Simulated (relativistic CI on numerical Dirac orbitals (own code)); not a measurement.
Line list: Forbidden lines, Rf LV

Calculated at this level of theory: Dirac-Coulomb-Breit CI, orbitals from a KLI potential per configuration, model QED, unscaled Slater integrals (own radial code, finite nucleus).

CI space (outside the closed core [Ar] 3d10): 4s2 4p6 4d10 4f4, 4s2 4p6 4d10 4f3 5s, 4s2 4p5 4d10 4f5, 4s2 4p6 4d10 4f2 5s2, 4s 4p6 4d10 4f5, 4s2 4p6 4d10 4f2 5s 5p, 4s2 4p6 4d10 4f3 5d, 4s2 4p6 4d9 4f3 5s2, 4s2 4p6 4d10 4f2 5p2, 4s2 4p6 4d10 4f3 6s. Levels of other configurations are missing.

| λ vac (Å) | Lower | Upper | Type | A (s⁻¹) | log gf |
| --- | --- | --- | --- | --- | --- |
| 239.34 | 4s2 4p6 4d10 4f4 3H_4 [1] | 4s2 4p6 4d10 4f4 3G_5 [19] | M1 | 1.10e+04 | -5.98 |
| 257.97 | 4s2 4p6 4d10 4f4 3H_4 [1] | 4s2 4p6 4d10 4f4 5G_4 [17] | M1 | 7.14e+03 | -6.19 |
| 274.18 | 4s2 4p6 4d10 4f4 3F_2 [2] | 4s2 4p6 4d10 4f4 5D_2 [21] | M1 | 1.97e+04 | -5.95 |
| 295.69 | 4s2 4p6 4d10 4f4 3H_4 [1] | 4s2 4p6 4d10 4f4 3F_4 [15] | M1 | 1.22e+04 | -5.84 |
| 324.65 | 4s2 4p6 4d10 4f4 3F_2 [2] | 4s2 4p6 4d10 4f4 5D_1 [16] | M1 | 1.38e+04 | -6.18 |
| 329.36 | 4s2 4p6 4d10 4f4 3H_4 [1] | 4s2 4p6 4d10 4f4 3I_5 [14] | M1 | 1.96e+04 | -5.46 |
| 362.60 | 4s2 4p6 4d10 4f4 5I_5 [4] | 4s2 4p6 4d10 4f4 3H_4 [25] | M1 | 9.11e+04 | -4.79 |
| 370.21 | 4s2 4p6 4d10 4f4 3H_4 [1] | 4s2 4p6 4d10 4f4 5G_3 [12] | M1 | 1.41e+04 | -5.69 |
| 387.53 | 4s2 4p6 4d10 4f4 3H_4 [1] | 4s2 4p6 4d10 4f4 3G_3 [9] | M1 | 7.85e+04 | -4.91 |
| 411.08 | 4s2 4p6 4d10 4f4 5I_4 [5] | 4s2 4p6 4d10 4f4 3H_4 [25] | M1 | 2.96e+05 | -4.17 |
| 436.80 | 4s2 4p6 4d10 4f4 3H_4 [1] | 4s2 4p6 4d10 4f4 5I_4 [5] | M1 | 2.13e+05 | -4.26 |
| 439.06 | 4s2 4p6 4d10 4f4 5I_5 [4] | 4s2 4p6 4d10 4f4 5I_6 [22] | M1 | 4.53e+05 | -3.77 |
| 443.08 | 4s2 4p6 4d10 4f4 3F_2 [2] | 4s2 4p6 4d10 4f4 3P_2 [13] | M1 | 4.34e+04 | -5.19 |
| 451.66 | 4s2 4p6 4d10 4f4 5I_5 [4] | 4s2 4p6 4d10 4f4 3G_5 [19] | M1 | 3.20e+03 | -5.97 |
| 466.95 | 4s2 4p6 4d10 4f4 3G_3 [9] | 4s2 4p6 4d10 4f4 3H_4 [25] | M1 | 1.13e+05 | -4.48 |
| 468.74 | 4s2 4p6 4d10 4f4 3F_2 [2] | 4s2 4p6 4d10 4f4 5G_3 [12] | M1 | 2.61e+05 | -4.22 |
| 476.82 | 4s2 4p6 4d10 4f4 3L_7 [8] | 4s2 4p6 4d10 4f4 3M_8 [24] | M1 | 7.44e+04 | -4.37 |
| 486.73 | 4s2 4p6 4d10 4f4 3F_2 [2] | 4s2 4p6 4d10 4f4 5G_2 [11] | M1 | 1.15e+05 | -4.69 |
| 486.98 | 4s2 4p6 4d10 4f4 3K_6 [7] | 4s2 4p6 4d10 4f4 5I_7 [23] | M1 | 1.60e+05 | -4.07 |
| 489.12 | 4s2 4p6 4d10 4f4 3M_8 [10] | 4s2 4p6 4d10 4f4 3M_8 [24] | M1 | 1.60e+05 | -4.01 |
| 496.86 | 4s2 4p6 4d10 4f4 3F_2 [2] | 4s2 4p6 4d10 4f4 3G_3 [9] | M1 | 9.01e+03 | -5.63 |
| 506.49 | 4s2 4p6 4d10 4f4 3L_7 [8] | 4s2 4p6 4d10 4f4 5I_7 [23] | M1 | 1.01e+05 | -4.24 |
| 509.13 | 4s2 4p6 4d10 4f4 3H_4 [1] | 4s2 4p6 4d10 4f4 5I_5 [4] | M1 | 2.67e+05 | -3.94 |
| 512.46 | 4s2 4p6 4d10 4f4 5I_5 [4] | 4s2 4p6 4d10 4f4 3H_6 [18] | M1 | 3.71e+03 | -5.72 |
| 529.44 | 4s2 4p6 4d10 4f4 5I_4 [5] | 4s2 4p6 4d10 4f4 3G_5 [19] | M1 | 4.01e+03 | -5.73 |
| 537.60 | 4s2 4p6 4d10 4f4 3F_2 [2] | 4s2 4p6 4d10 4f4 5F_1 [6] | M1 | 1.25e+05 | -4.79 |
| 538.59 | 4s2 4p6 4d10 4f4 3P_0 [3] | 4s2 4p6 4d10 4f4 5D_1 [16] | M1 | 1.62e+05 | -4.67 |
| 560.63 | 4s2 4p6 4d10 4f4 3K_6 [7] | 4s2 4p6 4d10 4f4 5I_6 [22] | M1 | 4.37e+04 | -4.57 |
| 630.12 | 4s2 4p6 4d10 4f4 5I_4 [5] | 4s2 4p6 4d10 4f4 5G_4 [17] | M1 | 5.87e+03 | -5.50 |
| 850.87 | 4s2 4p6 4d10 4f4 5G_3 [12] | 4s2 4p6 4d10 4f4 5G_4 [17] | M1 | 1.79e+04 | -4.76 |

Terms are leading LS components. Brackets give the number of a level in order of energy, since labels repeat. The list gives strong lines, with weight on those to low levels, among the lowest 200 of 2929 levels, so that lines to higher ones, which can be the strongest, are missing. Levels whose partners in the same complex of configurations lie outside the list can be far off, and so can their lines. Rates are taken at the computed energies, electric ones in the length gauge.

At this charge energies of transitions that change n are usually good to better than 1 %, and those within a shell (Δn = 0) to a few per cent.

LS names give the leading component of a level, which can be under half, so a name can repeat, a term be missing and a line seem to break the LS rules.

Cost: the calculation behind this took 1.3 s on one thread (processor not recorded).
